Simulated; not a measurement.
Relaxation of a periodic cell of 17 atoms, Si16F (host Si, host structure diamond, interstitial F), cell charge -1, to a largest force component of 0.03 eV/Å in at most 60 steps.

Computed with DFT PBE, scalar-relativistic, plane waves, PAW. Settings: PAW set soft_1, cutoff 420 eV, k mesh 2x2x2, fermi-dirac smearing 0.02 eV, no spin polarisation.

```xyz
17
Lattice="0.0000 5.4300 5.4300 5.4300 0.0000 5.4300 5.4300 5.4300 0.0000" Properties=species:S:1:pos:R:3
Si 0.000 0.000 0.000
Si 1.357 1.357 1.357
Si 2.715 2.715 0.000
Si 4.072 4.072 1.357
Si 2.715 0.000 2.715
Si 4.072 1.357 4.072
Si 5.430 2.715 2.715
Si 6.787 4.072 4.072
Si 0.000 2.715 2.715
Si 1.357 4.072 4.072
Si 2.715 5.430 2.715
Si 4.072 6.787 4.072
Si 2.715 2.715 5.430
Si 4.072 4.072 6.787
Si 5.430 5.430 5.430
Si 6.787 6.787 6.787
F 8.100 8.152 8.188
```

Q: Where does it end, and by what steps?

A: The forces met the threshold. Limits of this set-up: charged cell in a uniform background, uncorrected. After 2 steps the energy has fallen by 0.026 eV; F17 moved furthest, 0.04 Å.

```tsv
step	energy less start (eV)	largest force component (eV/Å)	accepted
0	0.0000	0.238	yes
1	-0.0240	0.065	yes
2	-0.0258	0.027	yes
```

```xyz
17
Lattice="0.0000 5.4300 5.4300 5.4300 0.0000 5.4300 5.4300 5.4300 0.0000" Properties=species:S:1:pos:R:3
Si -0.005 0.001 0.004
Si 1.364 1.370 1.374
Si 2.714 2.713 0.017
Si 4.056 4.061 1.374
Si 2.715 0.012 2.714
Si 4.056 1.370 4.065
Si 5.413 2.713 2.716
Si 6.791 4.067 4.069
Si 0.005 2.718 2.717
Si 1.364 4.062 4.065
Si 2.711 5.420 2.719
Si 4.075 6.783 4.080
Si 2.712 2.718 5.425
Si 4.081 4.084 6.778
Si 5.439 5.427 5.421
Si 6.780 6.783 6.785
F 8.127 8.149 8.162
```

Whether the end is a true minimum wasn't checked by a vibrational analysis.

The run took 29 s on 1 thread of Arm Neoverse V1, on a shared host, peak memory 0.53 GiB.
